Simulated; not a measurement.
Ac4+, configuration [Hg] 6p5. Calculated with a radial shooting solver on a logarithmic mesh with Libxc functionals: scalar-relativistic Kohn-Sham, RPBE, spin-unpolarised, spherical densities, finite nucleus; Fermi nuclear charge, rms radius 5.6697 fm.

X-ray form factor f0, the Fourier transform of the density (f0(0) = 85):

sin(theta)/lambda (1/angstrom)  f0 (electrons)
0.05                                    84.158
0.1                                     81.804
0.15                                    78.378
0.2                                     74.406
0.25                                    70.333
0.3                                     66.434
0.4                                     59.515
0.5                                     53.641
0.6                                     48.528
0.8                                     40.168
1                                       33.851
1.25                                    27.740
1.5                                     22.939
2                                       16.781

Timing: the calculation behind this needed 0.17 s of wall time on one thread (processor not recorded).
